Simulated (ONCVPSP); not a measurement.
Which change was made? (Am, ONCV)

- Element: americium
- Generator: ONCVPSP 4.0.1
- Type: optimised norm-conserving Vanderbilt (ONCV)
- Functional: PBE
- Relativity: scalar-relativistic
- Frozen core: [Xe] 4f14 5d10
- Valence charge: 17
- Reference configuration: 5f7 6s2 6p6 7s1.5 (charge +0.5)
- Partial waves: 6s+7s: rc 2.45 bohr, ncon 4, nbas 7, qcut 5.5 1/bohr, 2 projectors; 6p: rc 1.65 bohr, ncon 3, nbas 7, qcut 4.6 1/bohr, 1 projector; d scattering state at 0.08 Ha: rc 2.25 bohr, ncon 4, nbas 7, qcut 4.2 1/bohr, 2 projectors, debl 3.8 Ha; 5f: rc 1.65 bohr, ncon 5, nbas 10, qcut 12.2 1/bohr, 2 projectors, debl 0.8 Ha
- Local potential: polynomial inside 1.15 bohr (lpopt 5, dvloc0 0 Ha)
- Core correction: Teter function, fcfact 1.75, rcfact 1.2

In the d channel the program set the typed energies aside and used 0.050, 3.850 Ha.

Cutoffs, loose and tight: the cutoffs (Ha) at which the residual kinetic energy of the hardest occupied pseudo-wave falls to 1 and 0.1 mHa per electron. They do not see the model core or the augmentation charge, which bear on the density cutoff. Test errors are all-electron minus pseudo excitation energies from the reference, over the configurations 5f7 6s2 6p6 7s2; 5f7 6s2 6p6 7s1; 5f7 6s2 6p6 7s0; 5f7 6s2 6p6 7s0 7p1; variants that change the core or the reference have their own tests. The largest error is taken over the tests solved by every variant that gives reliable tests at all, those not shown here included: 5f7 6s2 6p6 7s0; 5f7 6s2 6p6 7s1; 5f7 6s2 6p6 7s2.

The base gives: outcome: generated, projector energies reset by the program; cutoff, loose: 51 Ha; cutoff, tight: 73 Ha; bound ghosts: s, p; GHOST(+) flags above zero: d; largest test error (meV): -10.

After one change the result is: outcome: generated; cutoff, loose: 52 Ha; cutoff, tight: 75 Ha; bound ghosts: s, p; GHOST(+) flags above zero: d; largest test error (meV): -82. Which change was it?
A. core [Xe] 4f14 5d10 6s2, valence charge 15; reference 5f7 6p6 7s2; waves now 7s: rc 3.65 bohr, ncon 5, nbas 9, qcut 1.8 1/bohr, 2 projectors, debl 1.4 Ha; 6p: rc 2.20 bohr, ncon 4, nbas 7, qcut 7.8 1/bohr, 3 projectors, debl 4 Ha; d scattering state at 0.32 Ha: rc 3.45 bohr, ncon 3, nbas 8, qcut 2.8 1/bohr, 2 projectors, debl 3.4 Ha; 5f: rc 1.15 bohr, ncon 3, nbas 6, qcut 10.7 1/bohr, 3 projectors, debl 2.2 Ha; local potential polynomial inside 0.80 bohr (lpopt 1, dvloc0 0 Ha)
B. reference 5f6 6s2 6p6 6d1 7s2; wave d scattering state at 0.08 Ha: rc 2.25 bohr, ncon 4, nbas 7, qcut 4.2 1/bohr, 2 projectors, debl 3.8 Ha becomes 6d: rc 2.25 bohr, ncon 4, nbas 7, qcut 4.2 1/bohr, 2 projectors, debl 3.8 Ha
C. all radii but the core radius scaled by about 0.80 (s 1.94, p 1.32, d 1.80, f 1.32 bohr); local potential polynomial inside 0.92 bohr (lpopt 5, dvloc0 0 Ha)
D. local potential polynomial inside 1.35 bohr (lpopt 2, dvloc0 0 Ha)

B. The others give: all radii but the core radius scaled by about 0.80 (s 1.94, p 1.32, d 1.80, f 1.32 bohr); local potential polynomial inside 0.92 bohr (lpopt 5, dvloc0 0 Ha) → outcome: generated, projector energies reset by the program; cutoff, loose: 60 Ha; cutoff, tight: 95 Ha; bound ghosts: s, p; GHOST(+) flags above zero: s, d; largest test error (meV): -11 | core [Xe] 4f14 5d10 6s2, valence charge 15; reference 5f7 6p6 7s2; waves now 7s: rc 3.65 bohr, ncon 5, nbas 9, qcut 1.8 1/bohr, 2 projectors, debl 1.4 Ha; 6p: rc 2.20 bohr, ncon 4, nbas 7, qcut 7.8 1/bohr, 3 projectors, debl 4 Ha; d scattering state at 0.32 Ha: rc 3.45 bohr, ncon 3, nbas 8, qcut 2.8 1/bohr, 2 projectors, debl 3.4 Ha; 5f: rc 1.15 bohr, ncon 3, nbas 6, qcut 10.7 1/bohr, 3 projectors, debl 2.2 Ha; local potential polynomial inside 0.80 bohr (lpopt 1, dvloc0 0 Ha) → outcome: generated, projector energies reset by the program; cutoff, loose: 55 Ha; cutoff, tight: 117 Ha; bound ghosts: s, p, d; GHOST(+) flags above zero: s, d; largest test error (meV): -24 over the solved tests; 1 of 4 tests not solved or not reliable | local potential polynomial inside 1.35 bohr (lpopt 2, dvloc0 0 Ha) → outcome: generated, projector energies reset by the program; cutoff, loose: 51 Ha; cutoff, tight: 73 Ha; bound ghosts: none; GHOST(+) flags above zero: s; largest test error (meV): -10.

Run times: 5 timed runs behind this took 5.5 to 6.5 s of wall time each (median 5.7 s), on one thread (processor not recorded).
